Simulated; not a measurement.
H$_{4}$NSi, charge -1, singlet, at a GFN2-xTB geometry (a state made from the parent by changing its charge) (a gas-phase anion, which may not be bound at this level), atoms displaced at random by about 0.1 Å a coordinate. Base run: B3LYP/6-31G*.

Here is a job for the program.
Input:
```yaml
crystal:
  periodic: [false, false, false]
  atoms:
    - {symbol: N, position_ang: [1.05273716, -0.30345006, -0.23791004]}
    - {symbol: Si, position_ang: [-0.33975647, 0.08304947, 0.27978217]}
    - {symbol: H, position_ang: [1.88775959, -0.09851587, 0.13053974]}
    - {symbol: H, position_ang: [-0.83871557, 0.04125621, 1.53087048]}
    - {symbol: H, position_ang: [-1.33524393, -0.81000535, -0.58540227]}
    - {symbol: H, position_ang: [-0.68156054, 1.66969511, -0.29559466]}
basis:
  gaussian:
    orbitals: 6-31G*
hamiltonian:
  xc: b3lyp
total_charge: -1
relax: {}
```

The base run was repeated with changes; each row names its change, and settings that it needs were set with it.

| change | ΔE vs base (kJ/mol) | optimiser steps | core-seconds (rough) |
|---|---|---|---|
| base | 0.00 | 7 | 10 |
| relax = f_tol: 0.05 | 0.00 | 6 | 9 |
| relax = max_displacement: 0.5 | 0.00 | 6 | 8 |
| relax = f_tol: 0.1 | 0.00 | 6 | 9 |
| relax = f_tol: 0.002 | 0.00 | 8 | 10 |
| relax = max_displacement: 0.02 | 0.00 | 17 | 20 |
| relax = f_tol: 0.0005 | 0.00 | 8 | 10 |

A gas-phase anion may not be bound at this level; its values then depend on the basis.
